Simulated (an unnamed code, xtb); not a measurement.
# Relative energy of two structures of CHAlNaSi+

Structure a is a singlet given by its coordinates and structure b is a singlet given by its coordinates. Both are isolated ions in the gas phase, relaxed with PBE0-D3(BJ)/def2-SVP.

a (Å):

```csv
atom,x (Å),y (Å),z (Å)
C,-1.1867,0.9703,-2.3340
Al,0.1771,2.3085,-3.1692
Na,-0.8876,-1.4057,-3.0474
Si,-1.2286,0.7923,-0.6323
H,-1.9731,1.1665,-3.0900
```

Close contacts (Å): C1–Al2 2.09, C1–Na3 2.50, C1–Si4 1.71, Na3–Si4 3.28, C1–H5 1.11.

b (Å):

```xyz
5

C    -0.7979    1.2625   -1.7313
Al    1.1129    1.9284   -2.0821
Na   -2.8763   -1.3396   -4.9197
Si   -1.6974    0.3166   -2.7686
H    -0.9362    1.7221   -0.7406
```

Close contacts (Å): C1–Al2 2.05, C1–Si4 1.67, Na3–Si4 2.96, C1–H5 1.10.

Energies in hartree; the thermal terms are from PBE0-D3(BJ)/def2-SVP harmonic frequencies (ideal gas, rigid rotor, one conformer each, 298.15 K, 1 atm) and include the zero-point energy:

```
                                a           b
E, CCSD(T)/def2-TZVPP  −731.467459  −731.458202
    zero-point energy     0.014599     0.014422
         H(298 K) − E     0.021548     0.021711
         G(298 K) − E    −0.016327    −0.017398
```

Task: Work out ΔE, ΔE₀, ΔH and ΔG for a → b in kJ/mol (1 Eh = 2625.50 kJ/mol) and the equilibrium ratio [b]/[a].

Result: 1. ΔE = −731.458202 − (−731.467459) = +0.009257 Eh = +24.30 kJ/mol.
2. ΔE₀ = ΔE + ΔZPE = +0.009257 + (−0.000177) Eh = +23.84 kJ/mol.
3. ΔH = ΔE + (+0.000163) Eh = +24.73 kJ/mol.
4. ΔG = ΔE + (−0.001071) Eh = +21.49 kJ/mol, so ΔS = (ΔH − ΔG)/T = +10.9 J/(mol K).
5. kT = 0.9442 mEh, so K = [b]/[a] = exp(−ΔG/kT) = exp(−8.67) ≈ 1.7 × 10^−4.

Structure a is favoured at this temperature. An error of 4 kJ/mol in ΔG would change K by a factor of 5. Large T1 diagnostics make the coupled-cluster value less sure. Mirror images and further conformers aren't counted.

Other levels gave ΔE = +27.3 (PBE0-D3(BJ)/def2-SVP); +27.3 (HF/def2-TZVPP); +26.8 (MP2/def2-TZVPP) kJ/mol. The correlated steps freeze 12 core orbitals; the last core shell of Na is correlated, in a basis made for valence electrons. Programs: unnamed code.

Run times: 12 timed runs behind this (inputs of 5 atoms) took 0.29 to 66 s of wall time each (median 19 s), on one thread of AMD EPYC (Zen 3). The hosts were shared with other jobs. The unnamed code was a development build.
